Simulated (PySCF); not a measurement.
Isomers of C7H11FSi2.

All values: PBE0/pcSseg-1 (PySCF) at GFN2-xTB geometries, gas phase, one conformer each.

**Question.** Rank by the highest Hirshfeld charge on any atom, highest value first.
A. `[CH:1]#[C:2][C@@:3]1([F:4])[SiH2:5][CH2:6][CH:7]=[C:8]1[SiH2:9][CH3:10]` with C7–C8–Si9–C10 136°, C2–C3–Si5–C6 101°, C3–Si5–C6–C7 17°, Si5–C6–C7–C8 -12°, C2–C3–C8–C7 -104°
B. `[CH3:1][C:2]#[C:3][SiH2:4][C:5]#[C:6][C@@H:7]([F:8])[SiH2:9][CH3:10]` with C6–C7–Si9–C10 -50°
C. `[CH3:1][SiH2:2][c:3]1[cH:4][cH:5][c:6]([SiH3:7])[cH:8][c:9]1[F:10]` with C1–Si2–C3–C4 -1°

**Answer.** B (+0.374 e), A (+0.355 e), C (+0.335 e).

**Question.** Rank by the highest IAO charge on any atom, highest value first.
A. `[CH3:1][C:2]#[C:3][SiH2:4][C:5]#[C:6][C@@H:7]([F:8])[SiH2:9][CH3:10]` with C6–C7–Si9–C10 -50°
B. `[CH:1]#[C:2][Si@@:3]1([F:4])[CH:5]=[C:6]([CH2:7][CH2:8][CH3:9])[SiH2:10]1` with C5–C6–C7–C8 -122°, C6–C7–C8–C9 180°
C. `[CH:1]#[C:2][C@@:3]1([F:4])[SiH2:5][CH2:6][CH:7]=[C:8]1[SiH2:9][CH3:10]` with C7–C8–Si9–C10 136°, C2–C3–Si5–C6 101°, C3–Si5–C6–C7 17°, Si5–C6–C7–C8 -12°, C2–C3–C8–C7 -104°

**Answer.** B (+1.064 e), A (+0.811 e), C (+0.771 e).

All values together:

```json
{"SMILES": "C#C[C@@]1(F)[SiH2]CC=C1[SiH2]C", "μ (D)": "2.47", "HOMO (eV)": "-7.36", "LUMO (eV)": "-0.55", "lowest IAO charge (e)": "-0.715 (C)", "highest IAO charge (e)": "+0.771 (Si)", "lowest Hirshfeld charge (e)": "-0.215 (C)", "highest Hirshfeld charge (e)": "+0.355 (Si)"}
{"SMILES": "C[SiH2]c1ccc([SiH3])cc1F", "μ (D)": "1.73", "HOMO (eV)": "-7.33", "LUMO (eV)": "-1.04", "lowest IAO charge (e)": "-0.720 (C)", "highest IAO charge (e)": "+0.772 (Si)", "lowest Hirshfeld charge (e)": "-0.210 (C)", "highest Hirshfeld charge (e)": "+0.335 (Si)"}
{"SMILES": "C#C[Si@@]1(F)C=C(CCC)[SiH2]1", "μ (D)": "2.30", "HOMO (eV)": "-7.78", "LUMO (eV)": "-0.88", "lowest IAO charge (e)": "-0.527 (F)", "highest IAO charge (e)": "+1.064 (Si)", "lowest Hirshfeld charge (e)": "-0.212 (F)", "highest Hirshfeld charge (e)": "+0.370 (Si)"}
{"SMILES": "CC#C[SiH2]C#C[C@@H](F)[SiH2]C", "μ (D)": "3.12", "HOMO (eV)": "-7.48", "LUMO (eV)": "-0.51", "lowest IAO charge (e)": "-0.715 (C)", "highest IAO charge (e)": "+0.811 (Si)", "lowest Hirshfeld charge (e)": "-0.209 (C)", "highest Hirshfeld charge (e)": "+0.374 (Si)"}
```

Conformers: `[CH:1]#[C:2][C@@:3]1([F:4])[SiH2:5][CH2:6][CH:7]=[C:8]1[SiH2:9][CH3:10]` with C7–C8–Si9–C10 136°, C2–C3–Si5–C6 101°, C3–Si5–C6–C7 17°, Si5–C6–C7–C8 -12°, C2–C3–C8–C7 -104°; `[CH3:1][SiH2:2][c:3]1[cH:4][cH:5][c:6]([SiH3:7])[cH:8][c:9]1[F:10]` with C1–Si2–C3–C4 -1°; `[CH:1]#[C:2][Si@@:3]1([F:4])[CH:5]=[C:6]([CH2:7][CH2:8][CH3:9])[SiH2:10]1` with C5–C6–C7–C8 -122°, C6–C7–C8–C9 180°; `[CH3:1][C:2]#[C:3][SiH2:4][C:5]#[C:6][C@@H:7]([F:8])[SiH2:9][CH3:10]` with C6–C7–Si9–C10 -50°.

Cost: 4 timed runs behind this (PBE0/pcSseg-1 NMR shielding; inputs of 21 atoms) took 60 s to 2.2 min of wall time each, on one thread of Arm Neoverse N1 or Arm Neoverse V2. The hosts were shared with other jobs, which can slow a run.
